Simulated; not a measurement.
Reactions of `[OH][GaH][SeH]`.

Calculated with an electronic-structure code (gas phase, PBE0-D4/def2-TZVP geometries, no zero-point term in ΔE). CCSD(T)/CBS adds triple-zeta CCSD(T) − MP2 to the extrapolated MP2 energy (def2 sets, frozen cores). This one scheme is used for every species. Functionals use def2-TZVPP. For Br, Ga, Ge, Se, Ti outer-core shells are correlated without core-valence functions, which leaves a few kJ/mol of doubt a bond. Scalar relativity is left out up to krypton. Each species was taken in one conformer, which may not be the lowest. Close contacts that the SMILES don't draw, and that count in the energies: Cl···Al 2.59 Å in `[OH][Al]([F])[CH2]Cl`; Se···Al 2.74 Å in `[OH][Al]([F])[CH2][SeH]`; Se···B 2.35 Å in `CBC[SeH]`.

```tsv
reaction	ωB97X-V (kJ/mol)	CCSD(T)/CBS(def2) (kJ/mol)
`[OH][GaH][SeH]` + `N[SiH](F)S` → `[OH][GaH][SH]` + `N[SiH](F)[SeH]`	18	17
`[OH][GaH][SeH]` + `[OH][Al]([F])[CH2]Cl` → `[OH][Al]([F])[CH2][SeH]` + `[OH][GaH][Cl]`	-53	-53
`[OH][GaH][SeH]` + `O[SiH2]C#[C][GeH3]` → `[GaH2][SeH]` + `O[SiH2]C#[C][GeH2][OH]`	34	38
`[OH][GaH][SeH]` + `ClBCl` → `ClB(Cl)[SeH]` + `[OH][GaH2]`	47	49
`[OH][GaH][SeH]` + `CBC` → `CBC[SeH]` + `[OH][GaH2]`	135	133
`[OH][GaH][SeH]` + `C=CBC[SiH3]` → `[OH][GaH][CH2][SiH3]` + `C=CB[SeH]`	34	27
`[OH][GaH][SeH]` + `[OH][AlH][OH]` → `[OH][Al]([OH])[SeH]` + `[OH][GaH2]`	-5	-4
`[OH][GaH][SeH]` + `C[SiH](N)Cl` → `[OH][GaH][Cl]` + `C[SiH](N)[SeH]`	26	28
`[OH][GaH][SeH]` + HBr → `[OH][GaH][Br]` + H₂Se	-33	-28
`[OH][GaH][SeH]` + `[NH2][Ti]([OH])([OH])[F]` → `[NH2][GaH][SeH]` + `[OH][Ti]([OH])([OH])[F]`	-41	-38
```

Largest T1 diagnostic: 0.024, for `[NH2][Ti]([OH])([OH])[F]`.

Wall times of runs on species here (2 to 14 atoms): PBE0-D4/def2-TZVPP single point (28 runs), 0.45 to 4.9 s each on 2 to 4 threads, plus one NVIDIA H100 GPU for one of the runs; PBE0-D4/def2-TZVP vibrational analysis (24 runs), 3.5 s to 2.7 min each on 2 to 4 threads, plus one NVIDIA H100 GPU for one of the runs. They ran on various AMD EPYC, Arm Neoverse and Intel Xeon processors (where recorded). Some hosts and some GPUs were shared, so the times are rough. The program was a development build.
